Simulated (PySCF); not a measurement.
The same groups moved round the core (n-butane trifluoromethyl+silyl). All species are isolated molecules in the gas phase. One relaxed conformer stands for each flexible species; it need not be the lowest. Strings in code marks are SMILES.

These are PBE-D3(BJ)/def2-TZVP // B3LYP-D3(BJ)/def2-SVP (PySCF 2.14.0) values and carry that method's errors. All candidates: neutral, multiplicity 1. Delta-SCF ions had no search for a lower state. Excitations are Tamm–Dancoff values on a coarser integration grid. The basis has no diffuse functions, so Rydberg states are missing or too high.

```json
{
 "vertical ionisation energy (Delta-SCF)": "10.11 eV",
 "HOMO–LUMO gap": "7.16 eV",
 "brightest of the four lowest singlets (TDA)": "8.03 eV"
}
```

Identify which member has these values.
A) `C[C@@H]([SiH3])[C@H](C)C(F)(F)F` (Si–C–C–C torsion 66°)
B) `CC[C@@](C)([SiH3])C(F)(F)F` (C–C–C–Si torsion 56°)
C) `FC(F)(F)CCCC[SiH3]`
D) `CC[C@@H](C[SiH3])C(F)(F)F` (C–C–C–C torsion 173°, C–C–C–Si torsion -63°)

B, `CC[C@@](C)([SiH3])C(F)(F)F` (C–C–C–Si torsion 56°). The others give `FC(F)(F)CCCC[SiH3]`: 10.07 eV, 7.14 eV, 7.34 eV; `C[C@@H]([SiH3])[C@H](C)C(F)(F)F` (Si–C–C–C torsion 66°): 10.03 eV, 7.09 eV, 7.70 eV; `CC[C@@H](C[SiH3])C(F)(F)F` (C–C–C–C torsion 173°, C–C–C–Si torsion -63°): 10.22 eV, 7.37 eV, 7.57 eV
